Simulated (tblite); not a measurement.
C₅H₁₅BN₃, charge -1, singlet, at a GFN2-xTB geometry (a state made from the parent by changing its charge); GFN1-xTB in tblite 0.6.0.

The tblite input:
```
$ tblite run mol.xyz --method gfn1 --charge -1 --spin 0 --spin-polarized --json tblite.json --no-restart

# file mol.xyz
24

C      0.82234992    -1.85907293    -1.83249116
N     -0.21496222    -1.14750505    -1.18903450
B     -0.13302068    -0.22164444    -0.21059546
N     -1.36468441     0.51178339     0.19941677
C     -1.56335269     0.98483549     1.53170800
C     -2.58995172     0.23291338    -0.48128805
N      1.07970432     0.28556758     0.58545128
C      2.18278150    -0.58241049     0.84729881
C      1.49673169     1.63431705     0.36712916
H      1.03584478    -2.83906792    -1.34910707
H      0.52474368    -2.09989070    -2.87564024
H      1.80908313    -1.34171669    -1.91275670
H     -2.20838032     0.30787278     2.13306412
H     -2.05584836     1.97711490     1.54161557
H     -0.59950197     1.06571669     2.02799652
H     -3.16287702     1.15890243    -0.67827315
H     -3.25505786    -0.44315568     0.09234644
H     -2.33124032    -0.25296230    -1.41833047
H      2.98561914    -0.53444333     0.08091698
H      2.66063814    -0.32741726     1.81588458
H      1.82782067    -1.60938767     0.89936632
H      0.62523077     2.24518958     0.14187961
H      1.99984568     2.04879542     1.26374127
H      2.21742703     1.74025541    -0.47470176
```

Predict the main parts of the log of this tblite run.


```
xTB calculator
 | screened Coulomb repulsion
 | Coulomb electrostatics
 |  * isotropic Klopman-Ohno-Mataga-Nishimoto electrostatics
 |  * onsite third-order electrostatics
 | DFT-D3(BJ) dispersion correction
 | Interactions (1)
 | [1] spin polarization

halogen bonding energy    0.0000000000000E+00 Eh
repulsion energy          3.4386948931988E-01 Eh
dispersion energy        -1.0721033174082E-02 Eh
interaction energy        0.0000000000000E+00 Eh
number of electrons       5.4000000000000E+01 e
integral cutoff           2.1261634374110E+01 bohr

------------------------------------------------------------
  cycle        total energy    energy error   density error
------------------------------------------------------------
      1     -29.67571309118  -3.0008862E+01   4.3041023E-01
      2     -29.86431026223  -1.8859717E-01   2.4112366E-01
      3     -29.86655400968  -2.2437475E-03   6.7260408E-02
      4     -29.86858304040  -2.0290307E-03   1.0463878E-02
      5     -29.86930429928  -7.2125888E-04   2.5108058E-03
      6     -29.86934988461  -4.5585331E-05   3.3491660E-04
      7     -29.86934999475  -1.1014272E-07   2.3326785E-04
      8     -29.86935039662  -4.0187476E-07   1.0761869E-05
------------------------------------------------------------

electronic energy        -3.0202498852770E+01 Eh
total energy             -2.9869350396624E+01 Eh

Post processing:
 | Mayer-Wiberg bond orders

[Info] JSON dump of results written to 'tblite.json'
```
